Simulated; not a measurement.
Program: an electronic-structure code. Geometries: PBE0-D4/def2-TZVP. ΔE: electronic, gas phase. CBS: MP2 limit from def2 TZ/QZ plus the TZ coupled-cluster correction, frozen cores. Functionals use def2-TZVPP. B3LYP here is the variant with VWN-RPA as its local correlation; programs differ in this. One conformer a species, not always the lowest.

Reaction (isomerisation): `O[SiH2][SiH]1CO1` → `[SiH3]C1O[SiH2]O1`

`O[SiH2][SiH]1CO1`:

```xyz
11

O    -0.796   -0.895    1.752
Si    0.049    0.515    1.633
Si    0.710    0.503   -0.607
C    -0.453   -0.247   -1.784
O     0.538   -1.095   -1.128
H    -0.556   -1.556    1.094
H     1.229    0.551    2.541
H    -0.846    1.643    1.992
H     1.899    1.225   -1.127
H    -1.479   -0.484   -1.510
H    -0.293   -0.160   -2.857
```

`[SiH3]C1O[SiH2]O1`:

Cartesian coordinates in Å:
```
Si -1.161 1.018 -0.877
C -0.534 -0.306 0.344
O 0.426 0.244 1.273
Si 1.543 -0.828 0.660
O 0.281 -1.295 -0.322
H -1.904 2.064 -0.129
H -2.062 0.381 -1.872
H 0.024 1.604 -1.551
H -1.337 -0.807 0.900
H 2.026 -1.860 1.612
H 2.699 -0.215 -0.037
```

| level | ΔE (kJ/mol) | difference from CCSD(T)/CBS |
| --- | --- | --- |
| PBE-D4 | 10.6 | 22.3 |
| r2SCAN-D4 | -0.7 | 11.0 |
| PBE0-D4 | -2.0 | 9.7 |
| B3LYP-D4 | -9.6 | 2.1 |
| ωB97X-V | -18.8 | -7.1 |
| ωB97M-V | -17.3 | -5.6 |
| B2PLYP | -12.2 | -0.5 |
| PBE | 11.5 | 23.2 |
| r2SCAN | -0.5 | 11.2 |
| PBE0 | -1.4 | 10.3 |
| B3LYP | -8.0 | 3.7 |
| HF/def2-TZVPP | -48.0 | -36.3 |
| MP2/def2-TZVPP | -15.2 | -3.5 |
| SCS-MP2/def2-TZVPP | -22.9 | -11.2 |
| CCSD/def2-TZVPP | -21.3 | -9.6 |
| CCSD(T)/def2-TZVPP | -16.8 | -5.1 |
| HF/def2-QZVPP | -48.1 | -36.4 |
| MP2/def2-QZVPP | -12.3 | -0.6 |
| SCS-MP2/def2-QZVPP | -20.0 | -8.3 |
| HF/CBS(def2) | -48.1 | -36.4 |
| MP2/CBS(def2) | -10.2 | 1.5 |
| CCSD/CBS(def2) | -16.3 | -4.6 |
| CCSD(T)/CBS | -11.7 | 0 |

Largest T1 diagnostic among the species: 0.014.

From PBE to PBE0 (25 % exact exchange), in def2-TZVPP and without D4, ΔE moves by −13.0 kJ/mol. In def2-TZVPP, CCSD(T) changes the Hartree–Fock value by +31.2 kJ/mol (the triples alone add +4.6 kJ/mol) and MP2 changes it by +32.8 kJ/mol.

CCSD(T)/CBS has its own doubt, a few kJ/mol and more with outer-core shells, so smaller differences from it don't rank the levels.

Wall times of runs on species here (11 atoms): PBE-D4/def2-TZVPP single point (2 runs), 2.1 to 2.8 s each; B3LYP-D4/def2-TZVPP single point (2 runs), 4.1 to 5.5 s each; r2SCAN-D4/def2-TZVPP single point (2 runs), 4.4 to 5.5 s each; wB97M-V/def2-TZVPP single point (2 runs), 10 to 13 s each; MP2/def2-QZVPP single point (2 runs), 19 to 23 s each; CCSD(T)/def2-TZVPP single point (2 runs), 2.1 to 2.7 min each. They ran on 4 threads of Arm Neoverse V1 or Arm Neoverse V2. The hosts were shared with other jobs. The program was a development build.
